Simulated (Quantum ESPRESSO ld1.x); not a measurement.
Question: Species: Md2+. Configuration: [Hg] 5f13 6p5.5 6d0.5 (fractional occupations, a model configuration). Calculated with ld1.x of Quantum ESPRESSO 7.5: Dirac Kohn-Sham, LDA (Slater exchange, VWN5 correlation), spin-unpolarised, spherical densities, point nucleus; open shells are shared between the two j in proportion to 2j + 1.

Spin-orbit splittings of the eigenvalues, e(l+1/2) - e(l-1/2), with zeta = 2 splitting/(2l+1) and mean radii in bohr:

shell  occ.  splitting (eV)  zeta (eV)  <r> j=l-1/2  <r> j=l+1/2
2p        6            6164       4109      0.03876      0.05032
3p        6            1455      969.9       0.1188       0.1395
3d       10               ?          ?       0.1196       0.1255
4p        6           397.0      264.7       0.2712       0.3106
4d       10           69.90      27.96       0.3039       0.3150
4f       14           19.54      5.582       0.2972       0.3025
5p        6           104.3      69.56       0.5719       0.6547
5d       10           15.31      6.126       0.7141       0.7424
5f       13           2.174     0.6211        1.053        1.093
6p      5.5           15.96      10.64        1.366        1.645
6d      0.5          0.8862     0.3545        2.482        2.619
7p        0           1.954      1.302        3.709        4.299

Estimate the 3d splitting.

Answer: 276.9 eV (zeta = 110.7 eV).

Cost: the calculation behind this took 1.8 s of wall time on one thread (processor not recorded).
